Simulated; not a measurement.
All-electron atom: Bi XXVII in [Kr] 4d10 4f11. Calculated with a radial shooting solver on a logarithmic mesh with Libxc functionals: Dirac Kohn-Sham, HCTH/407, spin-unpolarised, spherical densities, point nucleus; open shells fill j = l - 1/2 first.

Spin-orbit splittings of the eigenvalues, e(l+1/2) - e(l-1/2), with zeta = 2 splitting/(2l+1) and mean radii in bohr:

| shell | occ. | splitting (eV) | zeta (eV) | <r> j=l-1/2 | <r> j=l+1/2 |
|---|---|---|---|---|---|
| 2p | 6 | 2321 | 1547 | 0.05387 | 0.06290 |
| 3p | 6 | 521.9 | 347.9 | 0.1612 | 0.1776 |
| 3d | 10 | 111.0 | 44.40 | 0.1540 | 0.1589 |
| 4p | 6 | 135.3 | 90.20 | 0.3698 | 0.4012 |
| 4d | 10 | 26.24 | 10.50 | 0.3990 | 0.4083 |
| 4f | 11 | 6.637 | 1.896 | 0.3962 | 0.4005 |
| 5p | 0 | 42.54 | 28.36 | 0.7328 | 0.7791 |

Timing: the run behind this needed 0.19 s on one thread (processor not recorded).
